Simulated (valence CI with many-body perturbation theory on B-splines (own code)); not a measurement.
# Sg³⁺: calculated level list

Calculated by relativistic CI+MBPT: three valence electrons over a frozen Dirac-Fock core [Rn] 5f14, radial functions for each j: 9 s, 9 p, 10 d, 8 f, 5 g, 3 h, 1 i, with the one-electron correlation potential Σ1, the two-electron term Σ2, the three-electron term Σ3, Breit, model QED; selected CI, second order for the rest, scaled by the run's own slope (own B-spline code, finite nucleus).

No measured levels were compared; by estimate terms of the open shell hold to 2 to 4 % of their energy, and close levels can change places; different configurations can be misplaced against each other by 1,000 to 8,000 cm⁻¹. Core correlation moves these levels by up to 16000 cm⁻¹, and in measured spectra 5 to 20 % of such shifts remained as error; rates that hang on mixing are uncertain with them.

Levels 46 to 63 of 63, with energies above the lowest level, (6d3/2^3) J=3/2. "Leading %" is the weight of the configuration and term that name the level; weights of strongly mixed levels are sums over their largest components and can fall short. In the jj column 3d3/2^4 stands for four electrons in 3d with j = 3/2. Lifetimes count E1, E2, E3, M1 and M2 decay at the calculated energies, and are blank where another channel may lead or the interval is too uncertain; long ones can be off by a factor of two.

```
No.  Configuration  Term    J  E (cm⁻¹)  Leading %      g  Lifetime                Leading jj
 46       6d 7s 7p   4D°  1/2     81287         39  0.528    689 ps     6d3/2 7s 7p1/2 (47 %)
 47       6d 7s 7p   4D°  3/2     82130         36  1.169    778 ps     6d3/2 7s 7p1/2 (68 %)
 48         6d2 7p   2G°  9/2     83214         35  1.097   1.04 ns  6d3/2 6d5/2 7p1/2 (85 %)
 49         6d2 7p   4P°  1/2     83354         38  1.599    805 ps  6d3/2 6d5/2 7p1/2 (97 %)
 50       6d 7s 7p   4F°  5/2     84230         22  1.167   1.06 ns  6d3/2 6d5/2 7p1/2 (47 %)
 51         6d2 7p   2F°  7/2     84289         28  1.201    991 ps  6d3/2 6d5/2 7p1/2 (65 %)
 52         6d2 7p   4D°  3/2     86303         60  1.189    774 ps  6d3/2 6d5/2 7p1/2 (84 %)
 53       6d 7s 7p   4P°  5/2     91074         26  1.332    712 ps     6d5/2 7s 7p1/2 (57 %)
 54       6d 7s 7p   4F°  7/2     93274         32  1.253    938 ps     6d5/2 7s 7p1/2 (53 %)
 55         6d2 7p   4F°  3/2     94259         32  0.882    289 ps      6d3/2^2 7p3/2 (85 %)
 56         6d2 7p   4F°  5/2     94714         17  1.069    535 ps      6d3/2^2 7p3/2 (29 %)
 57         7s2 7p   2P°  1/2     94967         58  0.565   1.28 ns         7s^2 7p1/2 (58 %)
 58         6d2 7p   2G°  7/2     95728         39  1.066    434 ps      6d3/2^2 7p3/2 (52 %)
 59         6d2 7p   4D°  1/2     96313         60  0.238    224 ps      6d3/2^2 7p3/2 (85 %)
 60         6d2 7p   2F°  5/2     96346         36  1.041    355 ps      6d3/2^2 7p3/2 (57 %)
 61         6d2 7p   4S°  3/2     96718         30  1.515    622 ps      6d5/2^2 7p1/2 (46 %)
 62         6d2 7p   2H°  9/2     97213         37  1.077    863 ps      6d5/2^2 7p1/2 (77 %)
 63         6d2 7p   2F°  7/2     98057         29  1.100    442 ps      6d3/2^2 7p3/2 (27 %)
```

Time and hardware: the run behind this took 3 min on one thread of Intel Xeon at 2.3 GHz. The host was shared with other jobs, which can slow a run.
